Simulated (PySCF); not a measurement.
Al(F)(OH)2(OH2) (AlFH₄O₃), SMILES O.[OH][Al]([F])[OH] (of its parts, which are bonded in the computed structure), neutral, multiplicity 1. Coordinates come from a PBE-D3(BJ)/def2-SVP optimisation. The structure was generated by enumeration; whether it is a known compound was not checked. One conformer was computed; it need not be the lowest.

Level of theory: PBE-D3(BJ)/def2-SVP (PySCF).

Harmonic wavenumbers (cm⁻¹): 121, 163, 184, 235, 243, 272, 293, 396, 435, 587, 618, 630, 675, 802, 893, 918, 1545, 3363, 3700, 3822, 3840. Rotational constants (GHz): 3.766, 3.380, 2.838; symmetry number 1.

Problem. Work out the zero-point energy and the ideal-gas rigid-rotor harmonic-oscillator thermochemistry at 298.15 K and 1 atm.

Solution. ZPE = ½ Σ hcν = ½ × 23734 cm⁻¹ = 141.96 kJ/mol. H − E(el) = 165.41 kJ/mol. Entropy in J/(mol K): translation 165.93, rotation 111.25, vibration 77.35, total 354.53. G − E(el) = 59.71 kJ/mol. Cp = 121.65 J/(mol K). Modes under 150 cm⁻¹ make the vibrational entropy uncertain.
